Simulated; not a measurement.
Consider the cleavage of the B–Si bond: `NB(O)[SiH](F)F` + CH₃NH₂ → `CNB(N)O` + `F[SiH2]F`.

Program: an electronic-structure code. Geometries: PBE0-D4/def2-TZVP. ΔE: electronic, gas phase. CBS: MP2 limit from def2 TZ/QZ plus the TZ coupled-cluster correction, frozen cores. This one scheme is used for every species. Functionals use def2-TZVPP. Each species was taken in one conformer, which may not be the lowest.

```csv
level,ΔE (kJ/mol)
PBE-D4,-92.2
ωB97M-V,-111.0
B2PLYP,-110.2
PBE,-92.2
HF/def2-TZVPP,-123.6
SCS-MP2/def2-TZVPP,-115.6
CCSD(T)/def2-TZVPP,-110.2
HF/CBS(def2),-124.6
```

What does CCSD(T)/CBS give? (Best estimate.)

The calculation gave: -110.1 kJ/mol. The listed levels differ from it by 17.9, -0.9, -0.1, 17.9, -13.5, -5.5, -0.1, -14.5 kJ/mol.

Largest T1 diagnostic among the species: 0.013.

In def2-TZVPP, CCSD(T) changes the Hartree–Fock value by +13.4 kJ/mol (the triples alone add +2.2 kJ/mol) and MP2 changes it by +6.5 kJ/mol. From PBE to PBE0 (25 % exact exchange), in def2-TZVPP and without D4, ΔE moves by −9.2 kJ/mol.

CCSD(T)/CBS has its own doubt, a few kJ/mol and more with outer-core shells, so smaller differences from it don't rank the levels.

Wall times of runs on species here (5 to 12 atoms): PBE-D4/def2-TZVPP single point (4 runs), 0.55 to 2.2 s each; CCSD(T)/def2-TZVPP single point (4 runs), 1.7 s to 2.3 min each. They ran on 2 to 4 threads of various Arm Neoverse and Intel Xeon processors (where recorded). Some hosts were shared, so the times are rough. The program was a development build.
